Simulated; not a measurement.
The seaborgium ion Sg+, 105 electrons, occupied as [Rn] 5f14 6d3 7s2 (the NIST ground configuration).

Method: Dirac Kohn-Sham, LDA (Slater exchange, Perdew-Wang correlation), spin-unpolarised, spherical densities, finite nucleus; open shells fill j = l - 1/2 first; Fermi nuclear charge, rms radius 5.97 fm; computed with a radial shooting solver on a logarithmic mesh with Libxc functionals.

Energy parts (eV):
part                       energy
total                 -1108207.50
kinetic                1494065.71
electron-nucleus      -2987739.20
Hartree                 402034.92
exchange-correlation    -16568.93

Orbitals (lengths in bohr, moments of r in powers of bohr; r(90%) holds 90 % of the orbital's charge):
orbital  occ.  eigenvalue (eV)       <r^4>  r(90%)
1s1/2       2        -165007.8   8.846e-08  0.0206
2s1/2       2        -32658.38  0.00001103  0.0718
2p1/2       2        -31737.02   5.931e-06  0.0611
2p3/2       4        -23774.85  0.00001510  0.0775
3s1/2       2        -8610.724   0.0003939   0.175
3p1/2       2        -8168.209   0.0003222   0.167
3p3/2       4        -6267.755   0.0006326   0.197
3d3/2       4        -5570.334   0.0003854   0.175
3d5/2       6        -5223.571   0.0004607   0.183
4s1/2       2        -2379.485    0.007515   0.363
4p1/2       2        -2167.616    0.007336   0.361
4p3/2       4        -1638.216     0.01322   0.418
4d3/2       4        -1305.201     0.01281   0.417
4d5/2       6        -1214.939     0.01486   0.432
4f5/2       6        -776.0783     0.01286   0.419
4f7/2       8        -750.1691     0.01378   0.426
5s1/2       2        -583.3883      0.1148   0.713
5p1/2       2        -491.8970      0.1285   0.735
5p3/2       4        -346.7076      0.2346   0.854
5d3/2       4        -212.9906      0.3352   0.936
5d5/2       6        -191.9074      0.3963   0.976
5f5/2       6         -39.8098       1.388    1.32
5f7/2       8         -36.1008       1.581    1.36
6s1/2       2         -98.5589       2.454    1.54
6p1/2       2         -68.8739       3.613    1.69
6p3/2       4         -43.6594       8.200    2.08
6d3/2       3         -12.6917       45.85    3.21
6d5/2       0         -11.1178       61.81    3.46
6f5/2       0          -0.9553       86230    21.6
6f7/2       0          -0.9545       86760    21.6
7s1/2       2         -14.1933       115.8    4.05
7p1/2       0          -8.7319       264.8    4.99
7p3/2       0          -6.4186       570.6    6.04

The highest occupied level is 6d3/2 at -12.692 eV. The density falls to 0.001 e/bohr^3 at r = 4.43 bohr. Summed over all electrons, <r^2> = 71.54 bohr^2, which gives a Langevin (diamagnetic) susceptibility term of -56.7 x 10^-6 cm^3/mol. The electron density at the nucleus is 2.043e+07 e/bohr^3.

Run time: the calculation behind this took 0.41 s on one thread (processor not recorded).
